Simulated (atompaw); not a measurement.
# Pseudopotential generation for silicon (Si): PAW (atompaw), PBE, scalar-relativistic.

The input file (atompaw 4.2.0.5):

```
Si 14
GGA-PBE scalarrelativistic loggrid 1500 logderivrange -12 5 426
3 3 0 0 0 0
3 1 2
0 0 0
c
v
v
v
v
2
1.00 1.00 0.70 0.85
n
n
y
-0.05
y
2.45
n
modrrkj vanderbiltortho besselshape
3 1 troulliermartins
0.75
1.00
0.65
0.85
1.00
1.00
PWSCFOUT
UPFDX 0.0125d0 UPFXMIN -7.d0 UPFZMESH 14.d0
END
```

Command:

```bash
atompaw < Si.input > Si.log
```

Output (summary file):

```
[... start of the log left out ...]
   Valence                  :     -220.96565246493748

 PAW parameters:
       lmax =            2
         rc =    1.0060256560840155
        irc =          947
   rc_shape =    1.0060256560840155
    rc_vloc =   0.70448857063560821
    rc_core =   0.85193005023201307
   Vloc: Norm-conserving Troullier-Martins with l= 3;e=   1.0000E+00
   Projector type: modified RKKJ projectors + Vanderbilt ortho.
   Bessel compensation charge shape zeroed at rc

 Number of basis functions     6
 No.   n  nodes  l      Energy         Cp coeff         Occ
  1    2    1    0   -0.1025310E+02 -0.6926725E+00  0.2000000E+01
  2    3    2    0   -0.7947292E+00 -0.1353274E+02  0.2000000E+01
  3    2    0    1   -0.7023471E+01 -0.1092568E+01  0.6000000E+01
  4    3    1    1   -0.2999630E+00 -0.4686205E+02  0.2000000E+01
  5  999    0    2   -0.5000000E-01 -0.1993685E+03  0.0000000E+00
  6  999    1    2    0.2450000E+01 -0.1575218E+02  0.0000000E+00

 Eigenvalues of overlap operator (in the basis of projectors):
    1       -6.60649023E+04
    2        8.43582497E-01
    3        1.10589950E+00
    4        2.80214374E+02
    5        4.29681079E+02
    6        1.81696010E+04

The overlap operator has at least one negative eigenvalue!
It might be not positive definite...
Program is stopping.
This probably means that your projectors are too similar
or that your PAW basis is incomplete.
Advice: try to change your input parameters (f.i. : reference energies).
```

The run stopped because the overlap operator built from these waves and projectors is not positive definite.

The run took about 1.8 s on one core of a shared server CPU.
